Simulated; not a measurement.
Ga4+, configuration [Ar] 3d9. Calculated with a radial shooting solver on a logarithmic mesh with Libxc functionals: scalar-relativistic Kohn-Sham, PBE, spin-polarised, spherical densities, finite nucleus; open shells are filled with parallel spins first; Fermi nuclear charge, rms radius 3.9973 fm.

Normalised radial functions P(r) = r R(r), r in bohr:

```
   r/bohr * 3s up, o 3s down (the largest magnitude, 1.35, reaches the edge; | marks zero, & curves that meet)
 0.001624                             |&
 0.002097                             | &
 0.002731                             | &
 0.003528                             |  &
 0.004593                             |  &
 0.005934                             |   &
 0.007726                             |    &
 0.009981                             |     &
    0.013                             |      &
  0.01679                             |       &
  0.02169                             |        &
  0.02824                             |       &
  0.03648                             |      &
   0.0475                             |    &
  0.06135                             &
  0.07989                        &    |
   0.1032                  &          |
   0.1344              &              |
   0.1736               &             |
   0.2242                     *o      |
    0.292                             |    &
   0.3771                             |                 &
   0.4911                             |                          &
   0.6344                             |                          &
    0.826                             |                   &
    1.067                             |          &
    1.389                             |    &
    1.795                             |&
    2.318                             &
    3.019                             &
      3.9                             &
    5.078                             &
```

3s up: eigenvalue -206.70 eV, 2 radial nodes at r = 0.0629, 0.266 bohr, <r> = 0.647 bohr, 90 % of the charge inside 0.966 bohr. 3s down: eigenvalue -205.36 eV, 2 radial nodes at r = 0.0629, 0.266 bohr, <r> = 0.647 bohr, 90 % of the charge inside 0.967 bohr.

The run behind this took 0.13 s (wall time) on one thread of Arm Neoverse V2. The host was shared, so the time is rough.
